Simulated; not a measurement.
The numbers below are computed, except where a source is named.
All-electron atom: Lu2+ in [Xe] 4f14 6s1.

Level of theory: scalar-relativistic Kohn-Sham, PBE, spin-polarised, spherical densities, finite nucleus; open shells are filled with parallel spins first (spin-orbit coupling, left out, can overturn this in heavy ions); Fermi nuclear charge, rms radius 5.37 fm (a radial shooting solver on a logarithmic mesh with Libxc functionals).

Energy parts (hartree):
total: -14560.7614
kinetic: 15905.6640
electron-nucleus: -35834.3494
Hartree: 5667.6017
exchange-correlation: -299.6777

Orbitals (lengths in bohr, moments of r in powers of bohr; r(max) is where P^2 peaks):
orbital  occ.  eigenvalue (hartree)   <1/r>   r(max)      <r>
1s up       1             -2324.130   82.19  0.01214  0.01932
1s down     1             -2324.130   82.19  0.01214  0.01932
2s up       1             -396.1712   19.18  0.06931  0.08184
2s down     1             -396.1708   19.18  0.06931  0.08184
2p up       3             -348.6672   17.56  0.05660  0.07292
2p down     3             -348.6669   17.56  0.05660  0.07292
3s up       1             -90.26986   7.091   0.1957   0.2126
3s down     1             -90.26973   7.091   0.1957   0.2126
3p up       3             -76.00844   6.589   0.1931   0.2123
3p down     3             -76.00831   6.589   0.1931   0.2123
3d up       5             -58.87083   6.237   0.1574   0.1925
3d down     5             -58.87065   6.237   0.1574   0.1925
4s up       1             -18.47631   3.000   0.4461   0.4780
4s down     1             -18.47610   3.000   0.4461   0.4780
4p up       3             -13.79624   2.734   0.4671   0.5079
4p down     3             -13.79594   2.734   0.4671   0.5079
4d up       5              -7.68697   2.419   0.4809   0.5477
4d down     5              -7.68645   2.420   0.4809   0.5476
4f up       7              -0.98831   1.830   0.4688   0.7203
4f down     7              -0.98664   1.832   0.4688   0.7180
5s up       1              -2.88111   1.136    1.043    1.168
5s down     1              -2.87731   1.137    1.043    1.167
5p up       3              -1.79493  0.9441    1.193    1.381
5p down     3              -1.78788  0.9475    1.192    1.376
5d up       0              -0.62646  0.5847    1.709    2.195
5d down     0              -0.60284  0.5988    1.681    2.139
6s up       1              -0.66166  0.4142    2.741    3.050
6s down     0              -0.62149  0.4219    2.713    2.999
6p up       0              -0.46350  0.3341    3.383    3.772

The highest occupied level is 6s up at -18.005 eV. Spin moment in Bohr magnetons: 1. The spin density at the nucleus is 74.80 e/bohr^3 (1s 0.26, 2s 0.07, 3s 0.08, 4s -0.03, 5s -1.15, 6s 75.56). For comparison, the ionisation energy in NIST's Atomic Spectra Database is 20.959 eV (measured). In exact Kohn-Sham theory the highest level is minus the ionisation energy, but local and semilocal functionals leave it too shallow, through self-interaction and a potential that decays too fast; potentials with the right tail come closer. The electron density at the nucleus is 1.177e+06 e/bohr^3 (large components only).

Time and hardware: the calculation behind this took 0.31 s of wall time on one thread (processor not recorded).
